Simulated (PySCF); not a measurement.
## Potential energy of CaAt along the bond

Set-up: basis Ca def2-SVP, At def2-SVP with ECP60; scalar-relativistic core potentials; PySCF 2.14. Energies in eV from Ca + At in their ground configurations at the same level. State: ²Σ⁺ (doublet), unpaired electrons σ ↑.

| R (Å) | ωB97X |
| --- | --- |
| 2.513 | -1.817 |
| 2.630 | -2.267 |
| 2.747 | -2.513 |
| 2.834 | -2.603 |
| 2.922 | -2.633 |
| 3.010 | -2.617 |
| 3.127 | -2.544 |
| 3.273 | -2.396 |
| 3.448 | -2.170 |
| 3.682 | -1.831 |

Task: Put a parabola through the three lowest points of the ωB97X curve and estimate Re, k and ωe (reduced mass 33.57 u; 1 eV/Å² = 0.16022 mdyn/Å; ωe = 1302.8·√(k/μ) cm⁻¹).

Result: Through R = 2.834, 2.922, 3.01 Å the second-order coefficient is 2.97 eV/Å², so Re ≈ 2.935 Å, k ≈ 0.952 mdyn/Å and ωe ≈ 219 cm⁻¹. A polynomial fit of higher order to the unrounded ωB97X energies gives Re = 2.931 Å, k = 0.914 mdyn/Å, ωe = 215 cm⁻¹; anharmonicity and rounding make the difference.

The higher-order fit for each curve: ωB97X: Re = 2.931 Å, ωe = 215 cm⁻¹, De = 2.63 eV.

These are scalar-relativistic numbers at best; spin–orbit coupling would shift them, the dissociation energy most. The state was picked by a PBE0 search and need not be the measured ground state.
